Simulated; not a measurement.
A barrier at the coupled-cluster level

Start structure (Si2NH5F3, doublet), relaxed at PBE0-D4/def2-TZVP:

```xyz
11
angstrom
H -1.2967 -0.4687 1.1174
N -0.3893 -0.5124 0.6657
Si -0.4727 -1.1193 -1.0135
Si 0.5085 1.5164 0.8632
F 1.9138 0.7408 0.7918
F 0.9829 2.9959 1.2847
F 0.0389 1.7624 -0.6555
H 0.2166 -1.0663 1.2637
H -0.7693 -2.5763 -1.0022
H -1.5744 -0.3919 -1.6752
H 0.8416 -0.8804 -1.6402
```

The step: SiF₃ ([F][Si]([F])[F]) + SiNH₅ ([NH2][SiH3]) → SiHF₃ ([F][SiH]([F])[F]) + SiNH₄ ([NH][SiH3]); bonds formed: H1–Si4; bonds broken: H1–N2. Program: an electronic-structure code. Basis: def2-TZVPP and def2-QZVPP. Cores are frozen in the correlated methods; orbitals are unrestricted. Extrapolation: Hartree–Fock as exp(−7.88 √X), correlation as X^−2.97. Energies below are by CCSD(T) at an estimated basis limit (MP2 extrapolated from triple and quadruple zeta, plus CCSD(T) − MP2 in triple zeta).

What are the electronic barrier and the energy of the step, from the start structure to the end structure? (Judge from chemistry; the value comes from the calculation.)

By the calculation: Barrier 28.82 kcal/mol; step energy 16.91 kcal/mol (uphill); reverse barrier, their difference, 11.91 kcal/mol. Barrier and step energy count from the start structure, the reverse barrier from the end structure.

The saddle point: One imaginary mode of 892i cm⁻¹.
```csv
pair,start (Å),saddle (Å),end (Å)
H1–Si4,2.70,1.59,1.46
H1–N2,1.01,1.46,2.64
```

Zero-point energy (harmonic, PBE0-D4): ZPE is 38.99 kcal/mol at the start and 33.44 kcal/mol at the saddle, so the barrier goes from 28.82 to 23.27 kcal/mol.

T1 diagnostic: at most 0.017. ⟨S²⟩ of the unrestricted Hartree–Fock references: 0.75 to 0.78 (a pure state has 0.75).

Radical steps of this kind take place in plasma deposition and etching.

Labels in which every atom is bracketed show which atoms are joined, not bond orders.

For scale, one of the runs: CCSD(T)/def2-TZVPP, 278 basis functions, launched by `dft run in.yaml --threads 4 --pin off --events-out ev --progress --plain --max-ram 63488MiB --backend cuda --devices 0, --max-vram 37GiB`. The run took 15 s on 4 CPU threads of an AMD EPYC 7R13 and a share of one NVIDIA H100 (shared host), with 0.9 GiB of host memory at its peak.
